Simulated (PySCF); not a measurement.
# Substituent effects on chemical shifts

Parent skeleton `[CH2:1]=[CH:2][C:3]([CH3:4])=[N:5][CH2:6][SiH3:7]`; one hydrogen on atom 6 is replaced by X. Hydrogens on one atom are averaged.

Fast rotation and ring inversion assumed for equivalent nuclei, single conformer, no solvent model, non-relativistic Hamiltonian. Shieldings: GIAO PBE0/pcSseg-1; structure optimised with GFN2-xTB; PySCF 2.14.0 with density-fitted response routines.

Scale: ¹³C (σ = 186.93 ppm), ²⁹Si (σ = 349.16 ppm), ¹H (σ = 31.72 ppm) against TMS; ¹⁵N (σ = 267.73 ppm) against NH3 (reference shieldings calculated alike).

Parent (X = H): C1 127.6, C2 130.5, C3 165.1, C4 27.1, N5 377.4, C6 39.2, Si7 -74.3, H(C1) 5.80, H(C2) 6.89 ppm. Effects are Δδ = δ(X) − δ(H), positive for deshielding.

Known members:
```json
{"X": "CH=NMe", "C1": "+2.4", "C2": "+1.3", "C3": "-2.0", "C4": "+0.3", "N5": "-5.8", "C6": "+13.4", "Si7": "-3.6", "H(C1)": "+0.13", "H(C2)": "-0.02"}
{"X": "ethynyl", "C1": "+1.9", "C2": "+0.2", "C3": "-1.2", "C4": "+0.2", "N5": "-3.9", "C6": "+2.0", "Si7": "+12.7", "H(C1)": "+0.11", "H(C2)": "-0.12"}
{"X": "OCH3", "C1": "+0.4", "C2": "+10.0", "C3": "-3.2", "C4": "-0.1", "N5": "-11.4", "C6": "+52.9", "Si7": "+8.7", "H(C1)": "-0.01", "H(C2)": "+1.01"}
{"X": "CHF2", "C1": "+3.2", "C2": "+2.4", "C3": "+0.9", "C4": "-0.1", "N5": "-13.5", "C6": "+18.5", "Si7": "+4.9", "H(C1)": "+0.18", "H(C2)": "-0.07"}
{"X": "CH2SiH3", "C1": "+0.4", "C2": "+12.1", "C3": "-2.1", "C4": "-8.2", "N5": "-9.4", "C6": "+9.8", "Si7": "+5.9", "H(C1)": "+0.44", "H(C2)": "-0.56"}
```

Four more derivatives gave (Δδ, ppm):
```json
{"compound": "1", "C1": "-3.4", "C2": "+22.6", "C3": "-0.7", "C4": "-9.9", "N5": "+0.2", "C6": "+45.6", "Si7": "+11.5", "H(C1)": "-0.05", "H(C2)": "-0.14"}
{"compound": "2", "C1": "+0.7", "C2": "+1.6", "C3": "-0.3", "C4": "+0.4", "N5": "+9.1", "C6": "+13.4", "Si7": "+8.4", "H(C1)": "+0.06", "H(C2)": "+0.04"}
{"compound": "3", "C1": "-1.7", "C2": "+21.7", "C3": "+2.4", "C4": "-14.6", "N5": "+11.1", "C6": "+11.7", "Si7": "+6.2", "H(C1)": "+0.02", "H(C2)": "-0.23"}
{"compound": "4", "C1": "+2.4", "C2": "+2.3", "C3": "+3.5", "C4": "+0.5", "N5": "-3.4", "C6": "+15.3", "Si7": "+0.5", "H(C1)": "+0.15", "H(C2)": "+0.08"}
```

Question: Their substituents are C2H5, CH2CN, CH2OH, OSiH3. Which is which?

Answer: 1: X = OSiH3 (C=C/C(C)=N/[C@H]([SiH3])O[SiH3]); 2: X = C2H5 (C=C/C(C)=N\[C@@H]([SiH3])CC); 3: X = CH2CN (C=C/C(C)=N/[C@@H]([SiH3])CC#N); 4: X = CH2OH (C=C/C(C)=N\[C@H]([SiH3])CO).

Experimental scales use liquid or dissolved standards, which lie at an offset from isolated NH3 (liquid NH3: subtract about 20 ppm). Unscaled 15N shifts of sp2 nitrogen come out 20 to 40 ppm too high even then.

Time and hardware: 10 timed runs behind this (PBE0/pcSseg-1 NMR shielding; inputs of 18 to 24 atoms) took 32 s to 2 min of wall time each (median 75 s), on one thread of Arm Neoverse N1 or Arm Neoverse V2. The hosts were shared with other jobs, which can slow a run.
